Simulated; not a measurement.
Starting geometry of a relaxation: H8NSi3 (intended: SMILES [SiH2]N([SiH3])[SiH3]), flat 2D drawing taken as the geometry.

```xyz
12

Si     0.0000    -1.8882     0.0000
N      0.0000    -0.1455     0.0000
Si     1.5092     0.7259     0.0000
Si    -1.5092     0.7259     0.0000
H     -1.2648    -2.6184     0.0000
H      1.2673    -2.6198     0.0000
H      2.7753     1.4568     0.0000
H      0.7789     1.9908     0.0000
H      2.2402    -0.5403     0.0000
H     -2.7797     1.4594     0.0000
H     -0.7765     1.9949     0.0000
H     -2.2408    -0.5414     0.0000
```
Charge 0, spin multiplicity 2.

Question: Where does a relaxation with B3LYP (VWN5)/def2-TZVP, unrestricted take it?

Answer: After 7 energy evaluations the energy has fallen by 10.5 kcal/mol and the intended bonds are there. The end point (C2v): saddle of order 5, the four largest imaginary frequencies being 1402i, 1116i, 690i, 254i cm⁻¹. The lowest imaginary mode moves mainly H7, H10, H9, H12, H11. The symmetry of the start probably held the run here.
Displaced along the 1402i cm⁻¹ mode, the structure relaxes by a further 145.6 kcal/mol and now the bonds are those of the previous point (now against before: N–Si 1.75 against 1.73/1.85 Å; H–Si 1.48 against 1.46/1.49/1.51 Å; sorted bond angles differing by up to 68°, perhaps another electronic state). The end point (Cs): first-order saddle, 62i cm⁻¹. The lowest imaginary mode moves mainly H8, H11, H10, H7, H12.
Followed downhill from there, the structure relaxes by a further 0.21 kcal/mol and now the bonds are those of the previous point (now against before: another conformation, H–Si–N–Si torsions 3/10/16/46/47/60° against 27/29/34°). The end point (C1): minimum.

Final geometry:
Distances (Å): Si1–N2 1.746, Si1–H5 1.491, Si1–H6 1.490, N2–Si3 1.748, N2–Si4 1.750, Si3–H7 1.483, Si3–H8 1.482, Si3–H9 1.481, Si4–H10 1.482, Si4–H11 1.483, Si4–H12 1.482; angles (°): N2–Si1–H5 107.4, N2–Si1–H6 110.3, H5–Si1–H6 110.0, Si1–N2–Si3 120.5, Si1–N2–Si4 119.5, Si3–N2–Si4 119.9, N2–Si3–H7 110.7, N2–Si3–H8 111.2, N2–Si3–H9 107.9, H7–Si3–H8 108.2, H7–Si3–H9 109.5, H8–Si3–H9 109.3, N2–Si4–H10 111.4, N2–Si4–H11 107.9, N2–Si4–H12 110.5, H10–Si4–H11 109.1, H10–Si4–H12 108.6, H11–Si4–H12 109.4.

At the end point <S²> = 0.75.  So large a drop along so stiff a mode may mean that the electronic configuration changes on the way. Bonds are judged by distance (1.2 times the sum of covalent radii, 1.32 for bridging hydrogen, 1.5 where pieces are held stiffly; atoms across a flat four-ring of two O, N, S or halogen bridges, and doubly bridged s-block atoms, are not joined).
